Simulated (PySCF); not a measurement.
Cost against size for one kind of job: GIAO PBE0/pcSseg-1 NMR shielding, non-relativistic, gas phase in PySCF 2.14.0, density-fitted response routines; work: shieldings, charges and field gradients. Hardware: one thread of an Arm Neoverse N1, shared host. The host was shared with other jobs, so the times are rough. Peak memory is the resident size of the whole Python process, interpreter and libraries included.

| species (SMILES) | atoms | electrons | basis functions | SCF cycles | wall time | peak memory |
| --- | --- | --- | --- | --- | --- | --- |
| C=CB(Cl)BN | 12 | 52 | 139 | 13 | 24 s | 0.67 GiB |
| O=C=C(C=O)C[SiH2]Cl | 13 | 76 | 175 | 15 | 47 s | 0.80 GiB |
| N#C[SiH2][SiH2]C[SiH2][SiH3] | 18 | 86 | 202 | 14 | 70 s | 0.92 GiB |
| N#CC[Si@@H]([SiH3])[SiH2][SiH3] | 18 | 86 | 202 | 14 | 68 s | 0.94 GiB |
| ClB(Cl)C[BH-]1[Cl+][GaH2-][Cl+]1 | 13 | 120 | 213 | 11 | 83 s | 0.90 GiB |
| CC(=S)C[Se][GeH2][SH] | 15 | 124 | 221 | 13 | 99 s | 0.98 GiB |
| CSCC(=S)[Se][GeH3] | 15 | 124 | 221 | 13 | 1.8 min | 1.1 GiB |
| CC(/C=C/Br)=C\CB(F)F | 18 | 102 | 234 | 12 | 84 s | 1.1 GiB |
| C/C=C\C/C(=C/Br)B(F)F | 18 | 102 | 234 | 12 | ? | ? |
| C=CCC(C)(C)BC[SiH3] | 26 | 78 | 245 | 14 | 1.9 min | 1.1 GiB |
| CC/[C]([AlH2])=C/C(C)(C)C | 26 | 78 | 245 | 14 | 1.9 min | 1.1 GiB |

Q: Estimate the withheld figures.

A: `C/C=C\C/C(=C/Br)B(F)F`: 1.7 min, 0.97 GiB.
